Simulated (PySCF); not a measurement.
Spectra and structures to be paired. Computed with TDDFT wB97X-D/def2-SVPD, vertical, gas phase, core orbitals frozen in the response in PySCF 2.14.0, density-fitted response routines. Geometries: PBE0-D3(BJ)/def2-SVP; one conformer of each isolated species. Triplets are in the Tamm–Dancoff approximation.

A. `N#C[Si](C#N)(C#N)C#N`
B. `O=c1c(F)c(OC(F)F)c1=O`
C. `OC(C(F)(F)F)C(F)(F)F`

Lowest singlet levels (six at most, fewer where fewer were computed) with oscillator strengths:

1. 329 nm (f 0.000); 317 nm (f 0.000); 208 nm (f 0.183); 204 nm (f 0.156); 202 nm (f 0.157); 191 nm (f 0.004)
2. 189 nm (f 0.000); 185 nm (f 0.000 summed over 3 states); 179 nm (f 0.000 summed over 5 states) [of 10 roots; the last level is left out, as the window may have cut its degenerate partner]; T1 5.56 eV
3. 150 nm (f 0.006); 128 nm (f 0.041); 124 nm (f 0.003); 120 nm (f 0.016); 116 nm (f 0.013); 114 nm (f 0.019); T1 7.93 eV

Question: Which spectrum belongs to which structure?

Answer: 1 = B, 2 = A, 3 = C.
- A: S1 at 6.57 eV, HOMO-1→LUMO/LUMO+1/LUMO+2 (≥25%), HOMO→LUMO/LUMO+1/LUMO+2 (≥15%), HOMO-2→LUMO/LUMO+1/LUMO+2 (≥14%); Löwdin shares by element: HOMO (one of a set within 0.03 eV) nitrogen 38% or more, carbon 32% or more (atoms not listed hold the other 29%); LUMO (one of a set within 0.03 eV) carbon 32% or more, silicon 23% (atoms not listed hold the other 45%); HOMO -13.30 and LUMO -1.30 eV; point group Td, 9 of its 9 listed states under f = 0.0005.
- B: S1 at 3.77 eV, HOMO→LUMO (56%), HOMO→LUMO+1 (40%); Löwdin shares by element: HOMO oxygen 57% or more, carbon 22% or more (atoms not listed hold the other 21%); LUMO carbon 60% or more, oxygen 17% or more (atoms not listed hold the other 23%); HOMO -9.83 and LUMO -0.73 eV.
- C: S1 at 8.29 eV, HOMO→LUMO (90%); Löwdin shares by element: HOMO oxygen 62%, carbon 20% or more, hydrogen 6% or more; LUMO oxygen 30%, hydrogen 16% or more, carbon 12% or more, fluorine 11% or more (atoms not listed hold the other 31%); HOMO -11.56 and LUMO 1.72 eV.

A slash joins orbitals within 0.01 eV of each other, whose weights are summed (≥ marks a lower bound).

Timing: 3 timed runs behind this (TDDFT wB97X-D/def2-SVPD; inputs of 9 to 12 atoms) took 91 s to 2 min of wall time each, on one thread of Intel Xeon at 2.5 GHz (where recorded). Some hosts were shared with other jobs.
